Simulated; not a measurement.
Charge is removed step by step from the 6d down level of neutral meitnerium, starting from [Rn] 5f14 6d(up 5, down 2) 7s2. Calculated with a radial shooting solver on a logarithmic mesh with Libxc functionals: scalar-relativistic Kohn-Sham, SCAN, spin-polarised, spherical densities, finite nucleus; meta-GGA in the generalised Kohn-Sham scheme; Fermi nuclear charge, rms radius 6.02 fm (estimated from 0.836 A^(1/3) + 0.57 fm). At the starting occupation the eigenvalue is -5.450 eV. Estimate the energy to remove one whole electron from this level, the eigenvalue at the end, and how far E(n) bends from a straight line.

Answer. Delta-SCF 9.822 eV; final eigenvalue -14.398 eV; the deviation from the straight line is -1.119 eV at 0.5 electron removed, the largest on the grid computed. Slater's transition state (half an electron removed) gives 9.774 eV. Integrating minus the eigenvalue over the occupation (Janak's theorem) gives 9.823 eV. In this scalar-relativistic scheme the density is built from large components alone, so the theorem holds only approximately. The mean slope of the eigenvalue, de/dn, is 8.95 eV per electron.

Run times: 11 timed runs behind this took 0.36 s of wall time each, on one thread (processor not recorded).
